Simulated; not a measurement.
Exchange energies: the exact (Fock) value of the Kohn-Sham orbitals and density-functional approximations, as 100 (|E| - |E exact|)/|E exact|, negative where the magnitude is too small. Species: Sb [Kr] 4d10 5s2 5p3; Ra+ [Rn] 7s1; Mc [Rn] 5f14 6d10 7s2 7p3; Re2+ [Xe] 4f14 5d5. Calculated with a radial shooting solver on a logarithmic mesh with Libxc functionals: non-relativistic Kohn-Sham, exchange-only LDA, spin-polarised, spherical densities, point nucleus. Every spin shell is full or empty, so the densities are truly spherical. Functionals are evaluated on that one density, not self-consistently.

functional             Sb       Ra+        Mc      Re2+
exact (hartree)  -163.596  -401.045  -620.246  -309.495
LDA                 -4.81     -3.68     -3.25     -3.83
PBE                 -0.42     -0.37     -0.36     -0.25
PBEsol              -2.25     -1.77     -1.58     -1.75
WC                  -0.85     -0.63     -0.56     -0.54
APBE                +0.31     +0.19     +0.14     +0.36
TPSS                -0.29     -0.49     -0.53     -0.32
r2SCAN              -0.10     -0.23     -0.29     -0.10
MVS                 +0.07     +0.02     -0.01     +0.14

Cost: 4 timed runs behind this took 0.26 to 0.46 s of wall time each, on one thread (processor not recorded).
